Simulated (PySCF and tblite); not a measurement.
Values are calculated unless marked as measured or tabulated.
System: C7H6FO (charge +1), numbered as in [H]/[O+:1]=[CH:2]\[c:3]1[cH:4][cH:5][c:6]([F:7])[cH:8][cH:9]1.

Motion: rotation about the C3–C2 bond (torsion C4–C3–C2–O1 from 0° to 180°, rising). GFN2-xTB gives an electronic barrier of 18.4 kcal/mol.

The ion is treated without a counter-ion.

Problem. What does PBE0/pcSseg-1 + D3(BJ) give on GFN2-xTB geometries?

Solution. A barrier of 22.2 kcal/mol, 3.7 above the tight-binding barrier (from unrounded values) and, with GFN2-xTB thermal terms, ΔG‡(298 K) = 21.2 kcal/mol and k = 0.0033 s⁻¹ (2 equivalent paths).

Programs: tblite and PySCF.

Timing: the calculation behind this (15 atoms in its input) needed 57 s of wall time on one thread of Intel Xeon Platinum 8488C, with a peak memory of 0.89 GiB. The host was shared with other jobs.
